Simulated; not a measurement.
Results of a calculation; reference values are marked as such.
Polarisability of the hassium ion Hs+, [Rn] 5f14 6d5 7s2, at imaginary frequency. Level of theory: scalar-relativistic Kohn-Sham, LB94 model potential, spin-polarised, spherical densities, finite nucleus; open shells are filled with parallel spins first (spin-orbit coupling, left out, can overturn this in heavy ions); Fermi nuclear charge, rms radius 5.97 fm (estimated from 0.836 A^(1/3) + 0.57 fm) (a radial shooting solver on a logarithmic mesh with Libxc functionals). Response by self-consistent Sternheimer equations with the Hartree and adiabatic LDA kernel, the relativistic mass of each level held fixed and spin-orbit coupling left out.

| w (hartree) | alpha1(iw) (bohr^3) |
|---|---|
| 0.00266 | 25.44 |
| 0.0143 | 25.42 |
| 0.0360 | 25.28 |
| 0.0697 | 24.85 |
| 0.118 | 23.82 |
| 0.186 | 21.87 |
| 0.280 | 18.85 |
| 0.413 | 15.05 |
| 0.605 | 11.12 |
| 0.892 | 7.633 |
| 1.35 | 4.845 |
| 2.12 | 2.801 |
| 3.59 | 1.417 |
| 6.94 | 0.5633 |
| 17.5 | 0.1296 |

Static values: alpha1 = 25.44 bohr^3 (3.770 angstrom^3; uncoupled 50.01). C6 = 267.7, triple-dipole C9 = 4683 atomic units. One-pole (London) frequency 4 C6 / (3 alpha1^2) = 0.551 hartree, against 0.736 for minus the highest occupied eigenvalue.

Timing: the calculation behind this took 2.1 s (wall time) on one thread (processor not recorded).
